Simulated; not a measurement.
trans-[VBr2(acac)2]- (C10H14Br2O4V⁻). Charge -1, multiplicity 3. Geometry PBE-D4/def2-SVP, basis def2-TZVP.

```xyz
31

V    -0.004   -0.003   -0.006
Br   -2.160   -1.317   -0.040
Br    2.154    1.310    0.026
O     0.799   -1.293   -1.287
C     1.530   -2.307   -1.027
C     2.050   -3.054   -2.240
C     1.865   -2.757    0.272
C     1.406   -2.139    1.459
C     1.807   -2.707    2.807
O     0.652   -1.110    1.507
H     2.678   -3.926   -1.975
H     1.190   -3.394   -2.855
H     2.638   -2.357   -2.872
H     2.499   -3.650    0.363
H     2.439   -3.612    2.724
H     0.894   -2.947    3.390
H     2.356   -1.929    3.378
O    -0.804    1.281    1.279
C    -1.534    2.298    1.026
C    -2.057    3.034    2.244
C    -1.863    2.759   -0.270
C    -1.405    2.147   -1.461
C    -1.797    2.730   -2.805
O    -0.659    1.112   -1.515
H    -2.663    3.923    1.986
H    -2.670    2.338    2.853
H    -1.201    3.343    2.879
H    -2.492    3.656   -0.357
H    -2.430    3.633   -2.716
H    -2.338    1.958   -3.391
H    -0.879    2.979   -3.377
```

```csv
run,HOMO (eV),LUMO (eV)
A,-0.97,0.25
B,-2.35,1.50
C,-0.76,0.19
D,-0.17,0.12
```

Single mean-field runs in def2-TZVP are fitted with def2-universal-jkfit.

HOMO and LUMO are taken over both spins.

Q: The runs used B97M-V, PBE, PBE0, r2SCAN. Estimate which is which.

A: A B97M-V (0 % exact exchange); B PBE0 (25 % exact exchange); C r2SCAN (0 % exact exchange); D PBE (0 % exact exchange). Exact exchange lowers occupied and raises empty levels; among semilocal functionals meta-GGAs tend to open the gap a little, and such runs are hard to tell apart. The gap grows from 0.30 eV (PBE) to 3.85 eV (PBE0).

Time and hardware: 4 timed runs behind this (inputs of 31 atoms) needed 13 to 25 s of wall time each, on one NVIDIA H100 GPU, with 2 threads of AMD EPYC 7R13. Among them: PBE-D4/def2-TZVP single point, 13 s; B97M-V/def2-TZVP single point, 25 s. Launch command: `dft run in.yaml --threads 2 --pin off --events-out ev --progress --plain --max-ram 32768MiB --backend cuda --devices 0, --max-vram 18GiB`. Each time covers all that its run computed. The hosts and some GPUs were shared with other jobs. The program was a development build.
